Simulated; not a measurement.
Cs11+, 44 electrons, occupied as [Kr] 4d8 (the NIST ground configuration).

Method: scalar-relativistic Kohn-Sham, LB94 model potential, spin-polarised, spherical densities, finite nucleus; open shells are filled with parallel spins first (spin-orbit coupling, left out, can overturn this in heavy ions); Fermi nuclear charge, rms radius 4.8041 fm; computed with a radial shooting solver on a logarithmic mesh with Libxc functionals.

Energy parts (hartree):
kinetic: 8187.5458
electron-nucleus: -18466.0408
Hartree: 2714.1808
(The LB94 potential has no energy functional, so no total or exchange-correlation energy is given.)

Orbitals (lengths in bohr, moments of r in powers of bohr; <r^-3> diverges for s and p1/2):
| orbital | occ. | eigenvalue (hartree) | <r^-3> | <r^4> | <r^2> | <r> |
|---|---|---|---|---|---|---|
| 1s up | 1 | -1328.978 | - | 2.230e-06 | 0.0009221 | 0.02607 |
| 1s down | 1 | -1328.979 | - | 2.230e-06 | 0.0009221 | 0.02607 |
| 2s up | 1 | -215.3834 | - | 0.0003738 | 0.01476 | 0.1119 |
| 2s down | 1 | -215.3757 | - | 0.0003737 | 0.01476 | 0.1119 |
| 2p up | 3 | -194.2059 | 6643 | 0.0002708 | 0.01170 | 0.09793 |
| 2p down | 3 | -194.2020 | 6644 | 0.0002707 | 0.01170 | 0.09792 |
| 3s up | 1 | -50.89659 | - | 0.01557 | 0.1015 | 0.2982 |
| 3s down | 1 | -50.88842 | - | 0.01558 | 0.1016 | 0.2983 |
| 3p up | 3 | -44.05687 | 1294 | 0.01621 | 0.1014 | 0.2959 |
| 3p down | 3 | -44.04704 | 1292 | 0.01622 | 0.1014 | 0.2960 |
| 3d up | 5 | -34.00081 | 179.2 | 0.01369 | 0.08720 | 0.2719 |
| 3d down | 5 | -33.98276 | 179.0 | 0.01371 | 0.08729 | 0.2720 |
| 4s up | 1 | -15.21993 | - | 0.3996 | 0.5262 | 0.6834 |
| 4s down | 1 | -15.17096 | - | 0.3985 | 0.5252 | 0.6827 |
| 4p up | 3 | -12.99783 | 278.6 | 0.5126 | 0.5900 | 0.7215 |
| 4p down | 3 | -12.94588 | 280.2 | 0.5117 | 0.5891 | 0.7208 |
| 4d up | 5 | -9.73178 | 32.38 | 0.7862 | 0.7115 | 0.7867 |
| 4d down | 3 | -9.67978 | 32.60 | 0.7864 | 0.7109 | 0.7861 |

The highest occupied level is 4d down at -263.40 eV. Spin moment in Bohr magnetons: 2. The density falls to 0.001 e/bohr^3 at r = 2.01 bohr. The electron density at the nucleus is 3.064e+05 e/bohr^3 (large components only). The spin density at the nucleus is -1.925 e/bohr^3 (1s 0.216, 2s -2.396, 3s 4.208, 4s -3.953).

Run time: the run behind this took 0.19 s of wall time on one thread (processor not recorded).
